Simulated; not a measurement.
Steps of a relaxation of C2H7BSSi with RKS PBE0-D4/def2-TZVP.

```sh
$ dft run in.yaml --threads 4 --pin off --events-out ev --progress --plain --max-ram 10444MiB
```

```yaml
crystal:
  periodic: [false, false, false]
  atoms:
    - {symbol: B, position_ang: [-0.556469, 1.802447, -0.471970]}
    - {symbol: Si, position_ang: [-0.155448, 0.098039, 0.510755]}
    - {symbol: C, position_ang: [1.373922, -0.736622, 1.244991]}
    - {symbol: C, position_ang: [-1.110280, -0.913677, -0.782872]}
    - {symbol: S, position_ang: [-0.063690, 0.309777, -1.725856]}
    - {symbol: H, position_ang: [-1.740787, 2.082112, -0.538197]}
    - {symbol: H, position_ang: [0.294265, 2.673734, -0.491176]}
    - {symbol: H, position_ang: [1.175683, -1.038116, 2.294668]}
    - {symbol: H, position_ang: [2.222578, -0.023154, 1.250807]}
    - {symbol: H, position_ang: [1.659413, -1.638101, 0.667234]}
    - {symbol: H, position_ang: [-0.830983, -1.956706, -1.022004]}
    - {symbol: H, position_ang: [-2.191405, -0.714932, -0.902480]}
basis:
  gaussian: {orbitals: def2-TZVP}
hamiltonian: {xc: pbe0, dispersion: d4}
relax: {f_tol: 0.005, max_steps: 150}
```

Positions (Å) and forces (eV/Å) along the path, 7 of 7 steps:

```xyz
12
step=1 energy=-21568.5569 eV
B    -0.556    1.802   -0.472   -0.044    0.199   -0.063
Si   -0.155    0.098    0.511    0.112   -0.299   -0.674
C     1.374   -0.737    1.245    0.153   -0.062    0.123
C    -1.110   -0.914   -0.783   -0.015    0.027   -0.051
S    -0.064    0.310   -1.726   -0.338   -0.182    0.692
H    -1.741    2.082   -0.538    0.448   -0.109    0.016
H     0.294    2.674   -0.491   -0.323   -0.328    0.021
H     1.176   -1.038    2.295    0.097    0.143   -0.501
H     2.223   -0.023    1.251   -0.418   -0.346   -0.007
H     1.659   -1.638    0.667   -0.159    0.455    0.272
H    -0.831   -1.957   -1.022   -0.128    0.586    0.134
H    -2.191   -0.715   -0.902    0.615   -0.084    0.039
12
step=2 energy=-21568.6124 eV
B    -0.554    1.796   -0.469   -0.024   -0.010    0.016
Si   -0.150    0.093    0.500    0.046   -0.113   -0.370
C     1.367   -0.732    1.239   -0.016    0.010    0.025
C    -1.106   -0.912   -0.776    0.078    0.150   -0.018
S    -0.069    0.305   -1.714   -0.128   -0.099    0.347
H    -1.723    2.071   -0.537    0.132   -0.026    0.003
H     0.287    2.657   -0.482   -0.090   -0.103   -0.005
H     1.171   -1.029    2.278    0.023    0.043   -0.147
H     2.206   -0.027    1.242   -0.121   -0.095   -0.004
H     1.647   -1.624    0.667   -0.040    0.122    0.075
H    -0.828   -1.941   -1.014   -0.031    0.159    0.043
H    -2.172   -0.711   -0.901    0.169   -0.037    0.036
12
step=3 energy=-21568.6229 eV
B    -0.554    1.790   -0.465    0.011   -0.043    0.038
Si   -0.142    0.089    0.485    0.024    0.025   -0.040
C     1.361   -0.731    1.233   -0.025    0.018   -0.001
C    -1.100   -0.906   -0.773    0.032    0.038   -0.003
S    -0.067    0.303   -1.705   -0.043   -0.029    0.020
H    -1.717    2.065   -0.535   -0.016    0.006   -0.007
H     0.283    2.644   -0.485    0.015    0.022    0.001
H     1.158   -1.027    2.265   -0.002   -0.006    0.020
H     2.195   -0.027    1.243    0.020    0.009    0.005
H     1.645   -1.617    0.665    0.008   -0.015   -0.006
H    -0.823   -1.930   -1.009   -0.001   -0.024   -0.005
H    -2.162   -0.707   -0.885   -0.022    0.000   -0.022
12
step=4 energy=-21568.6234 eV
B    -0.554    1.788   -0.463   -0.003   -0.011    0.031
Si   -0.139    0.088    0.481    0.010    0.011   -0.008
C     1.363   -0.730    1.234   -0.011    0.005   -0.003
C    -1.102   -0.906   -0.775    0.003    0.016   -0.001
S    -0.072    0.302   -1.706    0.006   -0.012   -0.024
H    -1.717    2.064   -0.534   -0.005    0.005    0.000
H     0.284    2.643   -0.483    0.004    0.004   -0.004
H     1.158   -1.024    2.267   -0.004   -0.001    0.006
H     2.198   -0.027    1.244    0.003    0.003    0.001
H     1.648   -1.618    0.669    0.004   -0.006    0.001
H    -0.826   -1.931   -1.011    0.000   -0.007   -0.002
H    -2.164   -0.706   -0.889   -0.007   -0.008    0.005
12
step=5 energy=-21568.6235 eV
B    -0.555    1.788   -0.460   -0.002    0.026   -0.003
Si   -0.132    0.091    0.475   -0.009   -0.036   -0.013
C     1.363   -0.731    1.235    0.006    0.016   -0.006
C    -1.100   -0.905   -0.776   -0.009    0.007    0.004
S    -0.078    0.306   -1.714    0.012   -0.014    0.002
H    -1.718    2.065   -0.528   -0.001    0.004    0.004
H     0.282    2.644   -0.487    0.000    0.005    0.003
H     1.152   -1.020    2.268   -0.004    0.000    0.000
H     2.201   -0.031    1.246    0.006    0.000    0.005
H     1.648   -1.622    0.674    0.001   -0.005    0.000
H    -0.824   -1.930   -1.014    0.000    0.001    0.002
H    -2.163   -0.709   -0.885    0.000   -0.004    0.002
12
step=6 energy=-21568.6235 eV
B    -0.553    1.790   -0.461   -0.008   -0.019    0.017
Si   -0.130    0.089    0.471    0.002    0.003    0.014
C     1.364   -0.730    1.235   -0.004   -0.010    0.001
C    -1.101   -0.906   -0.778    0.004    0.003    0.003
S    -0.078    0.304   -1.716   -0.003   -0.002   -0.011
H    -1.718    2.063   -0.521    0.002    0.007   -0.015
H     0.282    2.646   -0.490    0.004    0.003    0.001
H     1.149   -1.019    2.268   -0.002    0.006   -0.009
H     2.202   -0.030    1.249    0.004    0.002    0.000
H     1.651   -1.623    0.678    0.004    0.002    0.000
H    -0.826   -1.931   -1.016   -0.002    0.008    0.000
H    -2.165   -0.709   -0.885   -0.001   -0.003    0.000
12
step=7 energy=-21568.6236 eV
B    -0.554    1.789   -0.460   -0.002    0.000    0.002
Si   -0.131    0.088    0.473   -0.003    0.001   -0.002
C     1.364   -0.730    1.235    0.000   -0.001   -0.002
C    -1.102   -0.906   -0.777    0.001   -0.001    0.002
S    -0.078    0.304   -1.715    0.002   -0.001   -0.003
H    -1.718    2.065   -0.527    0.002    0.002    0.000
H     0.283    2.645   -0.487    0.001    0.000    0.001
H     1.150   -1.019    2.267    0.000    0.000    0.000
H     2.202   -0.029    1.249   -0.001    0.000    0.000
H     1.652   -1.622    0.676    0.001    0.001    0.000
H    -0.826   -1.930   -1.016    0.000    0.000    0.000
H    -2.165   -0.709   -0.885    0.000   -0.001    0.001
```

Run time 30 s (4 threads of an Arm Neoverse V1 on a shared host); peak host memory 0.59 GiB.
